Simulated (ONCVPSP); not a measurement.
# Building the ONCV potential for Tc (Z = 43) (PBE, scalar-relativistic).

technetium, optimised norm-conserving Vanderbilt (ONCV), made with ONCVPSP 4.0.1 (PBE, scalar-relativistic). Core [Ar] 3d10, reference 4s2 4p6 4d4 (charge +3). Waves: 4s: rc 1.25 bohr, ncon 3, nbas 7, qcut 5.6 1/bohr, 1 projector; 4p: rc 1.40 bohr, ncon 3, nbas 7, qcut 8 1/bohr, 2 projectors, debl 1.2 Ha; 4d: rc 1.90 bohr, ncon 4, nbas 9, qcut 8.6 1/bohr, 2 projectors, debl 1.4 Ha. Local part: polynomial inside 0.90 bohr (lpopt 5, dvloc0 1 Ha). Core correction: Teter function, fcfact 5.5, rcfact 1.7.

In the p channel the program set the typed energies aside and used -2.770, 0.250 Ha.

All-electron outer shells of the reference configuration (PBE, scalar-relativistic, ld1.x):

```
shell  level (eV)  outermost node (bohr)  outermost maximum (bohr)
   4s     -103.67                   0.50                      0.95
   4p      -75.38                   0.50                      1.01
   4d      -35.15                   0.50                      1.24
```

Calculated quality:

- Cutoffs needed: 81 Ha and 135 Ha (the cutoffs (Ha) at which the residual kinetic energy of the hardest occupied pseudo-wave falls to 1 and 0.1 mHa per electron)
- Ghost test: ghosts flagged at negative energy: s at -88.7 eV; no localised positive-energy state flagged; a true bound ghost makes a file unfit for plane-wave use
- Configuration tests: 3 of 4 tests not solved or not reliable
- rms error of d²Exc/dni dnj: 3.02 mHa without and 6.13 mHa with the model core

Generation and tests took about 3.2 s on one core of a shared server CPU.
